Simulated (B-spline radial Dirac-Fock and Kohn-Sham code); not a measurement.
## X-ray scattering factor of Rn²⁵⁺

System: the Rn²⁵⁺ ion, [Kr] 4d10 4f14 5s1.

Calculated with a radial atomic solver, using Dirac-Fock densities. f₀ is the Fourier transform of the spherical electron density, S the Waller-Hartree incoherent function, and s = sin θ/λ. The electron scattering factor follows from the Mott-Bethe formula f_e = 0.023934 Å⁻¹·(Z − f₀)/s².

| s (Å⁻¹) | f₀ | S | f_e (Å) |
| --- | --- | --- | --- |
| 0 | 61.000 | 0.000 | – |
| 0.05 | 60.880 | 0.098 | 240.493 |
| 0.1 | 60.520 | 0.388 | 60.983 |
| 0.15 | 59.930 | 0.858 | 27.732 |
| 0.2 | 59.118 | 1.490 | 16.085 |
| 0.25 | 58.102 | 2.260 | 10.683 |
| 0.3 | 56.898 | 3.144 | 7.739 |
| 0.35 | 55.528 | 4.115 | 5.954 |
| 0.4 | 54.015 | 5.151 | 4.785 |
| 0.45 | 52.383 | 6.231 | 3.973 |
| 0.5 | 50.656 | 7.337 | 3.384 |
| 0.6 | 47.015 | 9.582 | 2.592 |
| 0.7 | 43.271 | 11.815 | 2.087 |
| 0.8 | 39.581 | 13.999 | 1.736 |
| 0.9 | 36.064 | 16.110 | 1.476 |
| 1 | 32.805 | 18.132 | 1.273 |
| 1.1 | 29.856 | 20.054 | 1.111 |
| 1.2 | 27.240 | 21.873 | 0.977 |
| 1.4 | 22.993 | 25.228 | 0.769 |
| 1.6 | 19.905 | 28.272 | 0.618 |
| 1.8 | 17.704 | 31.074 | 0.505 |
| 2 | 16.109 | 33.658 | 0.418 |
| 2.5 | 13.390 | 39.099 | 0.278 |
| 3 | 11.196 | 43.096 | 0.199 |
| 3.5 | 9.215 | 46.008 | 0.150 |
| 4 | 7.602 | 48.236 | 0.117 |
| 5 | 5.637 | 51.491 | 0.077 |
| 6 | 4.707 | 53.743 | 0.054 |

f₀ starts at the number of electrons, 61, and has fallen to half at s ≈ 1.08 Å⁻¹. The sum of ⟨r²⟩ over the electrons is 6.549 bohr². For an ion f_e diverges as s goes to zero, because of the net charge.
